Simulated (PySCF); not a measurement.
# Substituent effects on chemical shifts

Parent skeleton `[O:1]=[C:2]([OH:3])[CH2:4][O:5][SiH3:6]`; one hydrogen on atom 6 is replaced by X. Hydrogens on one atom are averaged.

- GFN2-xTB structure
- σ from GIAO-PBE0/pcSseg-1
- program: PySCF 2.14.0 with density-fitted response routines
- fast rotation and ring inversion assumed for equivalent nuclei, no relativistic terms, one conformer, no solvent model

Referencing at the same level of theory: $^{17}$O (σ = 336.08 ppm) vs H2O; $^{13}$C (σ = 186.93 ppm), $^{29}$Si (σ = 349.16 ppm), $^{1}$H (σ = 31.72 ppm) vs TMS.

Known members:
| X | O1 | C2 | O3 | C4 | O5 | Si6 | H(C4) | H(Si6) |
| --- | --- | --- | --- | --- | --- | --- | --- | --- |
| NHCH3 | 426.9 | 179.4 | 199.8 | 65.1 | 23.5 | -26.6 | 4.66 | 5.01 |
| SSiH3 | 433.6 | 180.9 | 196.6 | 62.6 | 21.7 | -16.1 | 4.66 | 5.68 |
| vinyl | 427.5 | 181.3 | 196.9 | 62.9 | 6.0 | -33.2 | 4.76 | 5.31 |
| CH2SiH3 | 423.7 | 181.0 | 196.4 | 63.8 | 5.8 | -21.2 | 4.76 | 5.26 |
| NMe2 | 435.0 | 177.6 | 197.8 | 61.7 | 12.4 | -27.5 | 4.59 | 4.95 |

Four more derivatives gave (δ, ppm):
```csv
compound,O1,C2,O3,C4,O5,Si6,H(C4),H(Si6)
1,442.6,173.3,197.7,63.4,15.7,-57.4,4.55,5.06
2,418.1,174.1,212.8,65.8,28.7,-30.6,4.89,4.86
3,428.1,176.3,213.2,64.2,24.1,-25.2,4.66,5.31
4,428.7,174.0,211.4,66.3,13.5,-33.2,4.91,5.07
```

Problem. Their substituents are CCl3, CF3, CN, OCOCH3. Which is which?

Solution. 1: X = CN (N#C[SiH2]OCC(=O)O); 2: X = CCl3 (O=C(O)CO[SiH2]C(Cl)(Cl)Cl); 3: X = OCOCH3 (CC(=O)O[SiH2]OCC(=O)O); 4: X = CF3 (O=C(O)CO[SiH2]C(F)(F)F).

Unscaled 17O shifts of doubly bonded oxygen tend to come out too high, by tens of ppm or more. Experimental scales use liquid or dissolved standards, which lie at an offset from isolated H2O (liquid H2O: subtract about 36 ppm).

Time and hardware: 9 timed runs behind this (PBE0/pcSseg-1 NMR shielding; inputs of 13 to 20 atoms) needed 34 to 80 s of wall time each (median 54 s), on one thread of Arm Neoverse N1 or Arm Neoverse V1. The hosts were shared with other jobs.
